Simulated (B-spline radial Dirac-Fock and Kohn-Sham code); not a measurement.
## K electron-impact ionisation of neutral atoms, Tm to Cf

These are calculated numbers from a radial atomic solver; the model is the relativistic binary-encounter-Bethe (RBEB) model with Dirac-Fock orbital kinetic energies; direct ionisation only. It is a semi-empirical estimate, with tabulated edges as binding energies. Cross sections in barn.

```
 Z  element  5 keV  10 keV  20 keV  30 keV  100 keV  200 keV
69       Tm      –       –       –       –     3.30     7.22
70       Yb      –       –       –       –     2.88     6.66
71       Lu      –       –       –       –     2.51     6.15
72       Hf      –       –       –       –     2.17     5.67
73       Ta      –       –       –       –     1.86     5.23
74        W      –       –       –       –     1.59     4.82
75       Re      –       –       –       –     1.35     4.44
76       Os      –       –       –       –     1.13     4.09
77       Ir      –       –       –       –    0.937     3.76
78       Pt      –       –       –       –    0.766     3.46
79       Au      –       –       –       –    0.616     3.18
80       Hg      –       –       –       –    0.484     2.92
81       Tl      –       –       –       –    0.371     2.67
82       Pb      –       –       –       –    0.273     2.45
83       Bi      –       –       –       –    0.190     2.24
84       Po      –       –       –       –    0.121     2.04
85       At      –       –       –       –   0.0652     1.86
86       Rn      –       –       –       –   0.0209     1.70
87       Fr      –       –       –       –        –     1.54
88       Ra      –       –       –       –        –     1.40
89       Ac      –       –       –       –        –     1.27
90       Th      –       –       –       –        –     1.15
91       Pa      –       –       –       –        –     1.03
92        U      –       –       –       –        –    0.928
93       Np      –       –       –       –        –    0.832
94       Pu      –       –       –       –        –    0.744
95       Am      –       –       –       –        –    0.662
96       Cm      –       –       –       –        –    0.586
97       Bk      –       –       –       –        –    0.518
98       Cf      –       –       –       –        –    0.454
```
